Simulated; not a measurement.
Results of a calculation; reference values are marked as such.
Q: Cf I, 98 electrons, occupied as [Rn] 5f10 7s2 (the NIST ground configuration). Code: a radial shooting solver on a logarithmic mesh with Libxc functionals. Model: Dirac Kohn-Sham, PBE, spin-unpolarised, spherical densities, point nucleus; open shells are shared between the two j in proportion to 2j + 1; speed of light set to 274.072 atomic units (2 times the physical value, a model run). Some entries of the table are withheld. Estimate them.

orbital,occ.,eigenvalue (eV),<r> (bohr)
1s1/2,2,-118583.9,0.01475
2s1/2,2,-21212.40,0.06137
2p1/2,2,(1),0.05125
2p3/2,4,(2),0.05371
3s1/2,2,-5457.226,0.1537
3p1/2,2,-5135.938,0.1452
3p3/2,4,-4912.320,0.1494
3d3/2,4,-4334.021,0.1289
3d5/2,6,-4275.571,0.1304
4s1/2,2,-1422.426,0.3258
4p1/2,2,-1271.485,0.3239
4p3/2,4,-1211.846,0.3320
4d3/2,4,-939.4653,0.3260
4d5/2,6,-925.1115,0.3286
4f5/2,6,-550.2066,0.3113
4f7/2,8,-545.9281,0.3126
5s1/2,2,-311.1807,0.6619
5p1/2,2,-250.2266,(3)
5p3/2,4,-235.2124,(4)
5d3/2,4,-131.5973,0.7711
5d5/2,6,-128.5628,0.7778
6s1/2,2,-40.9151,1.505
6p1/2,2,-24.2729,1.704
6p3/2,4,-22.1371,1.766
5f5/2,4.28571,-10.3524,1.104
5f7/2,5.71429,-9.8849,1.113
7s1/2,2,-3.4016,4.542
6d3/2,0,-2.0748,(5)
6d5/2,0,-1.9446,(6)
7p1/2,0,-1.3346,6.037
7p3/2,0,-1.2257,6.245

A: 
(1) 2p1/2 eigenvalue (eV): -20553.49
(2) 2p3/2 eigenvalue (eV): -19582.89
(3) 5p1/2 <r> (bohr): 0.6857
(4) 5p3/2 <r> (bohr): 0.7033
(5) 6d3/2 <r> (bohr): 3.280
(6) 6d5/2 <r> (bohr): 3.364

Cost: the calculation behind this took 0.32 s of wall time on one thread (processor not recorded).
